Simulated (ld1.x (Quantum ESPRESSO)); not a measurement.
## PBE ultrasoft dataset for phosphorus (P), non-relativistic all-electron reference.

- Element: phosphorus
- Generator: ld1.x (Quantum ESPRESSO) 7.5
- Type: ultrasoft
- Functional: PBE
- Relativity: non-relativistic
- Frozen core: [Ne]
- Valence charge: 5
- Reference configuration: 3s1 3p4
- Partial waves: 3s (bound): rcut 1.10, rcutus 1.20 bohr; 3s channel at 0.3 Ry: rcut 1.10, rcutus 1.20 bohr; 3p (bound): rcut 1.40, rcutus 1.80 bohr; 3p channel at 0.55 Ry: rcut 1.40, rcutus 1.80 bohr; 3d channel at 0.25 Ry: rcut 1.15, rcutus 1.35 bohr
- Local potential: all-electron potential smoothed inside 1.70 bohr (lloc = -1)
- Core correction: none
- Augmentation charge: built from norm-conserving waves at rcut, not smoothed further

All-electron outer shells of the reference configuration (PBE, non-relativistic, ld1.x):

| shell | level (eV) | outermost node (bohr) | outermost maximum (bohr) |
| --- | --- | --- | --- |
| 2p | -126.01 | – | 0.36 |
| 3s | -14.59 | 0.66 | 1.58 |
| 3p | -6.08 | 0.64 | 1.81 |

Q: Is a potential produced?

A: No. ld1.x (Quantum ESPRESSO) 7.5 stopped with "run_pseudo: Errors in PS-KS equation": the pseudo-atom solver did not find the valence states with the expected number of nodes, which is the usual sign of a ghost state. Before that it printed "Warning: n=1, l=0 expected 0 nodes, found 1".

Run time: the run behind this lasted 0.79 s of wall time on one thread (processor not recorded).
